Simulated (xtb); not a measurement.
xtb input (GFN2-xTB):

```bash
xtb mol.xyz --gfn 2 --ohess tight --chrg 0 --uhf 3
```
mol.xyz:
```
3

Zr    -0.99526096    -0.66207919    -0.79258099
O      0.48808133    -0.13937950     0.30976480
H      0.49991727     0.78058169     0.52796398
```

Output:

```
           -------------------------------------------------
          |                Calculation Setup                |
           -------------------------------------------------

           -------------------------------------------------
          |                 G F N 2 - x T B                 |
           -------------------------------------------------

        Reference                      10.1021/acs.jctc.8b01176
      * Hamiltonian:
        H0-scaling (s, p, d)           1.850000    2.230000    2.230000
        zeta-weighting                 0.500000
      * Dispersion:
        s8                             2.700000
        a1                             0.520000
        a2                             5.000000
        s9                             5.000000
      * Repulsion:
        kExp                           1.500000    1.000000
        rExp                           1.000000
      * Coulomb:
        alpha                          2.000000
        third order                    shell-resolved
        anisotropic                    true
        a3                             3.000000
        a5                             4.000000
        cn-shift                       1.200000
        cn-exp                         4.000000
        max-rad                        5.000000

          ...................................................
          :                      SETUP                      :
          :.................................................:
          :  # basis functions                  15          :
          :  # atomic orbitals                  14          :
          :  # shells                            6          :
          :  # electrons                        11          :
          :  max. iterations                   250          :
          :  Hamiltonian                  GFN2-xTB          :
          :  restarted?                      false          :
          :  GBSA solvation                  false          :
          :  PC potential                    false          :
          :  electronic temp.          300.0000000     K    :
          :  accuracy                    1.0000000          :
          :  -> integral cutoff          0.2500000E+02      :
          :  -> integral neglect         0.1000000E-07      :
          :  -> SCF convergence          0.1000000E-05 Eh   :
          :  -> wf. convergence          0.1000000E-03 e    :
          :  Broyden damping             0.4000000          :
          :  net charge                          0          :
          :  unpaired electrons                  3          :
          ...................................................

 iter      E             dE          RMSdq      gap      omega  full diag
   1     -5.5384819 -0.553848E+01  0.154E+01    0.25       0.0  T
   2     -5.8677445 -0.329263E+00  0.127E+01    0.11       1.0  T
   3     -5.9151578 -0.474132E-01  0.736E+00    0.14       1.0  T
   4     -5.9054738  0.968400E-02  0.562E+00    0.20       1.0  T
   5     -5.9281591 -0.226853E-01  0.246E+00    0.15       1.0  T
   6     -5.9347757 -0.661670E-02  0.642E-01    0.17       1.0  T
[...]
 q only:       -0.129       0.577       0.046
   full:       -1.050       0.327      -0.621       3.209
molecular quadrupole (traceless):
                xx          xy          yy          xz          yz          zz
 q only:       -0.426       1.058       0.582       0.377       1.010      -0.157
  q+dip:        1.233       4.038      -0.977       4.168       3.326      -0.256
   full:        1.251       3.875      -0.818       4.331       3.319      -0.434

           -------------------------------------------------
          |                Geometry Summary                 |
           -------------------------------------------------

      molecular mass/u    :      108.2309873
   center of mass at/Å    :       -0.7521804      -0.5673124      -0.6098462
  moments of inertia/u·Å² :        0.7553332E+00   0.5242625E+02   0.5318158E+02
rotational constants/cm⁻¹ :        0.2231814E+02   0.3215495E+00   0.3169825E+00

 * 2 selected distances

     #   Z          #   Z                                           value/Å
     1  40 Zr       2   8 O                                       1.8856376 (max)
     2   8 O        3   1 H                                       0.9849028 (min)

 * 2 distinct bonds (by element types)

   Z      Z             #   av. dist./Å        max./Å        min./Å
   1 H    8 O           1     0.9849028     0.9849028     0.9849028
   8 O   40 Zr          1     1.8856376     1.8856376     1.8856376

           -------------------------------------------------
          |               Frequency Printout                |
           -------------------------------------------------
 projected vibrational frequencies (cm⁻¹)
eigval :       -0.00    -0.00    -0.00     0.00     0.00     0.00
eigval :      508.04   581.34  3220.39
 reduced masses (amu)
   1: 15.92   2: 18.70   3: 88.90   4: 89.37   5: 77.49   6:  2.66   7: 12.84   8: 16.95
   9:  1.86
 IR intensities (km·mol⁻¹)
   1:  9.53   2: 15.40   3:  0.27   4:  1.49   5:  3.29   6:151.88   7: 66.13   8:105.61
   9:  1.01
 Raman intensities (Ä⁴*amu⁻¹)
   1:  0.00   2:  0.00   3:  0.00   4:  0.00   5:  0.00   6:  0.00   7:  0.00   8:  0.00
   9:  0.00
 output can be read by thermo (or use thermo option).
 writing <g98.out> molden fake output.
 recommended (thermochemical) frequency scaling factor: 1.0
           -------------------------------------------------
          |             Thermodynamic Functions             |
           -------------------------------------------------

cs  symmetry found (for desy threshold:  0.10E+00) used in thermo

          ...................................................
          :                      SETUP                      :
          :.................................................:
          :  # frequencies                           3      :
          :  # imaginary freq.                       0      :
          :  linear?                             false      :
          :  only rotor calc.                    false      :
          :  symmetry                               cs      :
          :  rotational number                       1      :
          :  scaling factor                  1.0000000      :
          :  rotor cutoff                   50.0000000 cm⁻¹ :
          :  imag. cutoff                  -20.0000000 cm⁻¹ :
          :.................................................:

    mode    ω/cm⁻¹     T·S(HO)/kcal·mol⁻¹    T·S(FR)/kcal·mol⁻¹   T·S(vib)
   ------------------------------------------------------------------------
   ------------------------------------------------------------------------

   temp. (K)  partition function   enthalpy   heat capacity  entropy
                                   cal/mol     cal/K/mol   cal/K/mol   J/K/mol
 298.15  VIB   1.16                  243.950      2.304      1.121
Note: The following floating-point exceptions are signalling: IEEE_DENORMAL
normal termination of xtb
         ROT  0.351E+04              888.752      2.981     19.201
         INT  0.408E+04             1132.702      5.285     20.322
         TR   0.109E+28             1481.254      4.968     39.936
         TOT                        2613.9564    10.2530    60.2581   252.1200

       T/K    H(0)-H(T)+PV         H(T)/Eh          T*S/Eh         G(T)/Eh
   ------------------------------------------------------------------------
    298.15    0.416560E-02    0.139840E-01    0.286306E-01   -0.146466E-01
   ------------------------------------------------------------------------

         :::::::::::::::::::::::::::::::::::::::::::::::::::::
         ::                  THERMODYNAMIC                  ::
         :::::::::::::::::::::::::::::::::::::::::::::::::::::
         :: total free energy          -5.923677238027 Eh   ::
         ::.................................................::
         :: total energy               -5.909030669632 Eh   ::
         :: zero point energy           0.009818406036 Eh   ::
         :: G(RRHO) w/o ZPVE           -0.024464974431 Eh   ::
         :: G(RRHO) contrib.           -0.014646568395 Eh   ::
         :::::::::::::::::::::::::::::::::::::::::::::::::::::

optimized geometry written to: xtbopt.xyz

           -------------------------------------------------
          | TOTAL ENERGY               -5.909030669632 Eh   |
          | TOTAL ENTHALPY             -5.895046658956 Eh   |
          | TOTAL FREE ENERGY          -5.923677238027 Eh   |
          | GRADIENT NORM               0.000032381510 Eh/α |
          | HOMO-LUMO GAP               0.184822858690 eV   |
           -------------------------------------------------

------------------------------------------------------------------------
------------------------------------------------------------------------
 total:
 SCF:
 ANC optimizer:
 analytical hessian:
```
